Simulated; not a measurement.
The thorium ion Th3+, 87 electrons, occupied as [Rn] 7p1 (not the ground configuration).

Calculated with a radial shooting solver on a logarithmic mesh with Libxc functionals: scalar-relativistic Kohn-Sham, BLYP, spin-polarised, spherical densities, finite nucleus; open shells are filled with parallel spins first (spin-orbit coupling, left out, can overturn this in heavy ions); Fermi nuclear charge, rms radius 5.7848 fm.

Energy parts (eV):
| part | energy |
|---|---|
| total | -719280.03 |
| kinetic | 837505.43 |
| electron-nucleus | -1810825.88 |
| Hartree | 266385.36 |
| exchange-correlation | -12344.94 |

Orbitals (lengths in bohr, moments of r in powers of bohr; <r^-3> diverges for s and p1/2; r(max) is where P^2 peaks; r(90%) holds 90 % of the orbital's charge):
orbital  occ.  eigenvalue (eV)    r(max)  r(90%)       <r^4>  <r^-3>
1s up       1        -109945.1  0.008453  0.0261   2.202e-07       -
1s down     1        -109945.1  0.008453  0.0261   2.202e-07       -
2s up       1        -20411.53   0.04996  0.0924  0.00003047       -
2s down     1        -20411.53   0.04996  0.0924  0.00003047       -
2p up       3        -17098.87   0.04243  0.0897  0.00002714   43290
2p down     3        -17098.87   0.04243  0.0897  0.00002714   43290
3s up       1        -5135.231    0.1412   0.224    0.001077       -
3s down     1        -5135.226    0.1412   0.224    0.001077       -
3p up       3        -4209.757    0.1434   0.234    0.001264   10410
3p down     3        -4209.751    0.1434   0.234    0.001264   10410
3d up       5        -3376.401    0.1171   0.220   0.0009739    1180
3d down     5        -3376.395    0.1171   0.220   0.0009739    1180
4s up       1        -1309.989    0.3150   0.475     0.02208       -
4s down     1        -1309.980    0.3150   0.475     0.02208       -
4p up       3        -1007.214    0.3355   0.515     0.03039    2702
4p down     3        -1007.204    0.3355   0.515     0.03039    2702
4d up       5        -692.2726    0.3390   0.549     0.03862   277.6
4d down     5        -692.2621    0.3390   0.549     0.03861   277.6
4f up       7        -355.0566    0.2962   0.576     0.04683   61.18
4f down     7        -355.0456    0.2962   0.576     0.04683   61.18
5s up       1        -308.4387    0.6597   0.985      0.4143       -
5s down     1        -308.4160    0.6597   0.985      0.4143       -
5p up       3        -216.0419    0.7323    1.12      0.6822   619.7
5p down     3        -216.0190    0.7323    1.12      0.6820   619.7
5d up       5        -116.3151    0.8339    1.35       1.447   51.10
5d down     5        -116.2819    0.8339    1.35       1.446   51.12
6s up       1         -70.8582     1.407    2.15       9.337       -
6s down     1         -70.7738     1.407    2.15       9.333       -
6p up       3         -47.6814     1.659    2.60       19.92   110.2
6p down     3         -47.5966     1.659    2.60       19.80   110.2
7p up       1         -17.9008     3.784    5.54       416.4   23.54

The highest occupied level is 7p up at -17.901 eV. Spin moment in Bohr magnetons: 1.

Cost: the calculation behind this took 0.43 s of wall time on one thread (processor not recorded).
